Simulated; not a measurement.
Sm58+, 4 electrons, occupied as [He] 2s2. Method: scalar-relativistic Kohn-Sham, SOGGA, spin-unpolarised, spherical densities, point nucleus; computed with a radial shooting solver on a logarithmic mesh with Libxc functionals.

Local quantities along the radius. ELF = 1/(1 + alpha^2) is the electron localisation function; alpha = (tau - tau_W)/tau_unif compares the Pauli kinetic energy density with that of the uniform gas. tau is taken from the large components.

```
   r/bohr * ELF (the largest magnitude, 1, reaches the edge; | marks zero)
 0.001535 |                                                      *
 0.001905 |                                                      *
 0.002365 |                                                      *
 0.002911 |                                                      *
 0.003613 |                                                      *
 0.004485 |                                                      *
 0.005566 |                                                      *
 0.006853 |                                                      *
 0.008505 |                                                      *
  0.01056 |                                                      *
    0.013 |                                                      *
  0.01613 |                                                      *
  0.02002 |                                                      *
  0.02484 |                                                   *
  0.03059 |                              *
  0.03796 |     *
  0.04712 |  *
  0.05848 |             *
    0.072 |                                               *
  0.08936 |                                                      *
   0.1109 |                                                      *
   0.1376 |                                                      *
   0.1695 |                                                      *
   0.2103 |                                                      *
    0.261 |                                                      *
   0.3214 |                                                      *
```

On this mesh the ELF has minima near r = 0.047 bohr, which separate the shells.

Cost: the run behind this took 0.07 s on one thread (processor not recorded).
